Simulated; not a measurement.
Stretching the Si1–F2 bond in F2Si (SMILES F[Si]F) (multiplicity 1 held, fragments rigid). Energies count from the point at 1.609 Å.
Geometry at that point (charge 0, multiplicity 1):
```xyz
3

Si     0.0130     0.0021     0.5770
F      1.0115    -0.7030    -0.4692
F     -1.0318     0.6997    -0.4283
```

```tsv
level	energy at R = 5.149 Å (kcal/mol)	cost
R-HF/cc-pV(D+d)Z	203.32	-
U-HF/cc-pV(D+d)Z	103.95	-
R-MP2/cc-pV(D+d)Z	180.32	-
U-MP2/cc-pV(D+d)Z	145.29	-
R-SCS-MP2/cc-pV(D+d)Z	175.97	-
U-SCS-MP2/cc-pV(D+d)Z	141.64	-
U-CCSD/cc-pV(D+d)Z	136.00	-
R-CCSD(T)/cc-pV(D+d)Z	-282.04	-
U-CCSD(T)/cc-pV(D+d)Z	137.70	-
R-CCSDT/cc-pV(D+d)Z	138.94	-
R-CCSDT(Q)/cc-pV(D+d)Z	120.78	-
CASSCF(6,4)/cc-pV(D+d)Z	119.38	-
SC-NEVPT2 on CASSCF(6,4)/cc-pV(D+d)Z	142.14	×1
FIC-NEVPT4(SD) on CASSCF(6,4)/cc-pV(D+d)Z	138.37	×1
FIC-MRCISD on CASSCF(6,4)/cc-pV(D+d)Z	134.61	-
FIC-MRCISD+Q on CASSCF(6,4)/cc-pV(D+d)Z	136.46	×1
```

The rows run from -282.04 (R-CCSD(T)/cc-pV(D+d)Z) to 203.32 kcal/mol (R-HF/cc-pV(D+d)Z). In cc-pV(D+d)Z the value moves R-HF 203.32, R-MP2 180.32, R-CCSD(T) -282.04, a shift of -485.36 from R-HF to R-CCSD(T). The negative R-CCSD(T) value is a failure of the method and not the bond's true energy: on a closed-shell reference at this length (T1 = 0.25) the perturbative triples correction blows up and the curve turns over, whereas U-CCSD(T) gives 137.70 kcal/mol.

Restricted levels (R-, RO-) in cc, def2 and unpolarised 6-31G sets keep to the state of the molecule at rest. U- levels take the lowest unrestricted solution at each point, which mixes spins at long bonds. Active spaces are followed from a long bond inwards. Levels need not reach the same state.

Correlated levels freeze the cores.

Doubts at one or more of the structures used: a restricted determinant that unrestricted orbitals would lower (R-HF/cc-pV(D+d)Z, R-MP2/cc-pV(D+d)Z, R-SCS-MP2/cc-pV(D+d)Z, R-CCSD(T)/cc-pV(D+d)Z, R-CCSDT/cc-pV(D+d)Z, R-CCSDT(Q)/cc-pV(D+d)Z); a spin-contaminated determinant (U-HF/cc-pV(D+d)Z, U-MP2/cc-pV(D+d)Z, U-SCS-MP2/cc-pV(D+d)Z, U-CCSD/cc-pV(D+d)Z, U-CCSD(T)/cc-pV(D+d)Z); other coupled-cluster roots lie near (R-CCSD(T)/cc-pV(D+d)Z, R-CCSDT/cc-pV(D+d)Z, R-CCSDT(Q)/cc-pV(D+d)Z); T1 above 0.05 (R-CCSD(T)/cc-pV(D+d)Z, R-CCSDT/cc-pV(D+d)Z, R-CCSDT(Q)/cc-pV(D+d)Z); active orbitals that take no part (CASSCF(6,4)/cc-pV(D+d)Z, SC-NEVPT2 on CASSCF(6,4)/cc-pV(D+d)Z, FIC-NEVPT4(SD) on CASSCF(6,4)/cc-pV(D+d)Z, FIC-MRCISD on CASSCF(6,4)/cc-pV(D+d)Z, FIC-MRCISD+Q on CASSCF(6,4)/cc-pV(D+d)Z).

Run with an electronic-structure code. Each number belongs to the level named beside it.

Costs are rough ratios of core time to FIC-NEVPT4(SD) on CASSCF(6,4)/cc-pV(D+d)Z (about 2.6 s over the structures, on one shared machine); a dash marks a level with no comparable run of its own.
